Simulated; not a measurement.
Reaction (formal exchange of groups at a Te–C bond): `CNC[TeH]` + `NBF` → `NB(F)[TeH]` + `CNC`

Isolated molecules relaxed with PBE0-D4/def2-TZVP; ΔE leaves out vibrations. CCSD(T)/CBS adds triple-zeta CCSD(T) − MP2 to the extrapolated MP2 energy (def2 sets, frozen cores). This one scheme is used for every species. DFT in def2-TZVPP. def2 core potentials past Kr. For Te outer-core shells are correlated without core-valence functions, which leaves a few kJ/mol of doubt a bond. One conformer a species, not always the lowest.

`CNC[TeH]`:

Cartesian coordinates in Å:
```
C 0.396 -0.909 -1.313
N -0.456 -0.556 -0.195
C -0.105 0.701 0.400
Te -1.547 1.177 1.935
H 0.105 -1.888 -1.697
H 1.469 -0.936 -1.066
H 0.258 -0.182 -2.118
H -0.456 -1.286 0.506
H -0.157 1.486 -0.356
H 0.885 0.745 0.875
H -0.392 1.649 3.028
```

`NBF`:

Z-matrix (Å, degrees):
```
N
B 1 1.389
H 1 1.006 2 122.9
H 1 1.004 2 122.4 3 -180.0
F 2 1.337 1 119.2 3 0.0
H 2 1.196 1 121.8 3 -180.0
```

`NB(F)[TeH]`:

Cartesian coordinates in Å:
```
N 0.241 0.543 0.835
B 0.531 0.065 -0.438
F 1.689 0.395 -1.017
Te -0.787 -1.218 -1.609
H -0.607 0.335 1.327
H 0.886 1.134 1.333
H -1.953 -1.254 -0.431
```

`CNC`:

Z-matrix (Å, degrees):
```
C
N 1 1.445
H 1 1.094 2 109.4
H 1 1.092 2 110.0 3 117.9
H 1 1.104 2 114.0 3 -120.2
C 2 1.445 1 112.8 3 65.3
H 2 1.011 1 109.8 3 -171.9
H 6 1.104 2 114.0 1 54.9
H 6 1.094 2 109.4 1 -65.3
H 6 1.092 2 110.0 1 176.8
```

```csv
level,ΔE (kJ/mol)
LDA (SPW92),-74.0
CCSD(T)/def2-TZVPP,-68.6
```

Task: What does CCSD(T)/CBS give? (An estimate is asked.)

Result: Computed: -67.7 kJ/mol. The listed levels differ from it by -6.3, -0.9 kJ/mol.

Task: What do rigid-rotor, harmonic-oscillator terms from PBE0-D4/def2-TZVP frequencies (298.15 K, 1 bar) make of the CCSD(T)/CBS value? (Best estimate.)

Result: the program gave: ΔZPE = +4.4 kJ/mol, ΔH = -63.7 kJ/mol, ΔS = -7 J/(mol·K), ΔG = -61.5 kJ/mol.

Largest T1 diagnostic among the species: 0.012.

Leaving LDA and LC-ωPBE aside and taking each functional with its dispersion term where it has one, the values, not all of them listed here, spread over 13.0 kJ/mol, from r2SCAN0-D4 to BLYP-D4. In def2-TZVPP, CCSD(T) changes the Hartree–Fock value by +5.1 kJ/mol (the triples alone add +1.2 kJ/mol) and MP2 changes it by +4.7 kJ/mol.

CCSD(T)/CBS has its own doubt, a few kJ/mol and more with outer-core shells, so smaller differences from it don't rank the levels.

Wall-clock times of runs on species here (6 to 11 atoms): BLYP-D4/def2-TZVPP single point (4 runs), 0.4 to 2.1 s each; PBE0-D4/def2-TZVPP single point (4 runs), 0.45 to 2.8 s each; LC-wPBE/def2-TZVPP single point (2 runs), 2.5 to 2.6 s each; PBE0-D4/def2-TZVP relaxation (4 runs), 3 to 39 s each; CCSD(T)/def2-TZVPP single point (4 runs), 3.1 s to 3.4 min each; PBE0-D4/def2-TZVP vibrational analysis (4 runs), 11 s to 2.3 min each. They ran on 2 to 4 threads of Arm Neoverse V2 (where recorded). Some hosts were shared, and the program was a development build.
